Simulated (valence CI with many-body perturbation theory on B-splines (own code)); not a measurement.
# Hs XXXVIII: calculated level list

Calculated by configuration interaction combined with many-body perturbation theory (CI+MBPT): three valence electrons over a frozen Dirac-Fock core [Xe] 4f14, radial functions for each j: 9 s, 9 p, 10 d, 8 f, 5 g, 3 h, 1 i, with the one-electron correlation potential Σ1 (screened to all orders), the two-electron term Σ2, the three-electron term Σ3, Breit, model QED; selected single and double excitations, second order for the rest (own B-spline code, finite nucleus).

The last digits are not significant, and no measured levels were compared; by estimate large intervals hold to a few tenths of a per cent, small ones and those within an open d or f shell to about a per cent. Only levels of the ground parity were solved; by the run's estimate the other parity begins above the list, which can be wrong where configurations are misplaced.

Levels 1 to 19 of 19, with energies above the lowest level, (5d3/2^3) J=3/2. "Leading %" is the weight of the configuration and term that name the level; weights of strongly mixed levels are sums over their largest components and can fall short. In the jj column 3d3/2^4 stands for four electrons in 3d with j = 3/2. Lifetimes count E1, E2, E3, M1 and M2 decay at the calculated energies, and are blank where another channel may lead or the interval is too uncertain; long ones can be off by a factor of two.

```csv
No.,Configuration,Term,J,E (eV),Leading %,Second component,Lifetime,g,Leading jj
1,5d3,2D,3/2,0.00,41,41 % 5d3 4F,,0.750,5d3/2^3 (99 %)
2,5d3,4F,5/2,29.62,80,18 % 5d3 2D,3.31 μs,1.063,5d3/2^2 5d5/2 (100 %)
3,5d3,4P,3/2,31.21,38,34 % 5d3 4F,4.25 μs,1.164,5d3/2^2 5d5/2 (99 %)
4,5d3,2H,9/2,32.89,49,41 % 5d3 2G,9330 s,1.031,5d3/2^2 5d5/2 (100 %)
5,5d3,4P,1/2,32.90,56,44 % 5d3 2P,11.2 μs,1.792,5d3/2^2 5d5/2 (100 %)
6,5d3,2G,7/2,32.92,50,27 % 5d3 4F,1.05 ms,1.037,5d3/2^2 5d5/2 (99 %)
7,5d3,2D,5/2,40.00,49,26 % 5d3 4P,40.9 μs,1.217,5d3/2^2 5d5/2 (98 %)
8,5d3,4F,7/2,61.95,71,27 % 5d3 2G,1.91 μs,1.139,5d3/2 5d5/2^2 (99 %)
9,5d3,4F,9/2,63.61,48,40 % 5d3 2H,3.24 μs,1.135,5d3/2 5d5/2^2 (99 %)
10,5d3,4P,3/2,64.74,40,36 % 5d3 2D,1.72 μs,1.106,5d3/2 5d5/2^2 (100 %)
11,5d3,2P,1/2,65.65,56,44 % 5d3 4P,2.55 μs,1.537,5d3/2 5d5/2^2 (100 %)
12,5d3,4P,5/2,65.78,47,30 % 5d3 2D,3.01 μs,1.331,5d3/2 5d5/2^2 (98 %)
13,5d3,2H,11/2,66.49,100,,8.35 μs,1.087,5d3/2 5d5/2^2 (100 %)
14,5d3,2D,5/2,68.84,44,43 % 5d3 2F,5.21 μs,1.080,5d3/2 5d5/2^2 (99 %)
15,5d3,2F,7/2,68.85,75,23 % 5d3 2G,6.56 μs,1.083,5d3/2 5d5/2^2 (99 %)
16,5d3,2D,3/2,74.89,84,12 % 5d3 2P,3.67 μs,0.860,5d3/2 5d5/2^2 (98 %)
17,5d3,2G,9/2,95.91,48,41 % 5d3 4F,1.67 μs,1.177,5d5/2^3 (99 %)
18,5d3,2P,3/2,99.61,45,38 % 5d3 2D,1.61 μs,1.167,5d5/2^3 (99 %)
19,5d3,2D,5/2,102.69,58,21 % 5d3 2F,1.41 μs,1.178,5d5/2^3 (98 %)
```

The ionisation energy to 5d2 3F_2 of the next ion comes out as 1295.8 eV (NIST: 1294 ± 4 eV (theoretical)). All 19 levels together are meant to be complete up to 106.80 eV.

Time and hardware: the calculation behind this took 56 s (wall time) on one thread of Intel Xeon 6975P-C (Granite Rapids). The host was shared with other jobs, which can slow a run.
